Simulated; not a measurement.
Consider the formal exchange of groups at the Si–N bond: `C=N[SiH](O)[GaH2]` + `OC(O)[SiH3]` → `O[SiH]([SiH3])[GaH2]` + `C=NC(O)O`.

Program: an electronic-structure code. Geometries: PBE0-D4/def2-TZVP. ΔE: electronic, gas phase. CBS: MP2 limit from def2 TZ/QZ plus the TZ coupled-cluster correction, frozen cores. Functionals use def2-TZVPP. For Ga outer-core shells are correlated without core-valence functions, which leaves a few kJ/mol of doubt a bond. Scalar relativity is left out up to krypton. Each species was taken in one conformer, which may not be the lowest.

CCSD(T)/CBS gives +31.4 kJ/mol.

Task: Another level gave +16.6 kJ/mol. Which?
A. ωB97M-V/def2-TZVPP
B. RPA@PBE/def2-TZVPP
C. r2SCANh-D4/def2-TZVPP
D. revPBE-D4/def2-TZVPP

Result: D. revPBE-D4 16.6, RPA@PBE/def2-TZVPP 31.7, r2SCANh-D4 22.2, ωB97M-V 35.8 kJ/mol.

Largest T1 diagnostic among the species: 0.014.

In def2-TZVPP, CCSD(T) changes the Hartree–Fock value by −11.0 kJ/mol (the triples alone add −2.2 kJ/mol) and MP2 changes it by −3.2 kJ/mol. Leaving LDA and LC-ωPBE aside and taking each functional with its dispersion term where it has one, the values, not all of them listed here, spread over 22.5 kJ/mol, from PBE-D4 to ωB97M-V. LDA lies −6.6 kJ/mol from PBE without D4.

CCSD(T)/CBS has its own doubt, a few kJ/mol and more with outer-core shells, so smaller differences from it don't rank the levels.

Wall-clock times of runs on species here (10 to 11 atoms): revPBE-D4/def2-TZVPP single point (4 runs), 1.2 to 3.9 s each on 2 to 4 threads; PBE0-D4/def2-TZVP vibrational analysis (4 runs), 68 s to 2.6 min each on 2 to 4 threads, plus one NVIDIA H100 GPU for one of the runs. They ran on various AMD EPYC and Arm Neoverse processors. The hosts and some GPUs were shared, so the times are rough. The program was a development build.
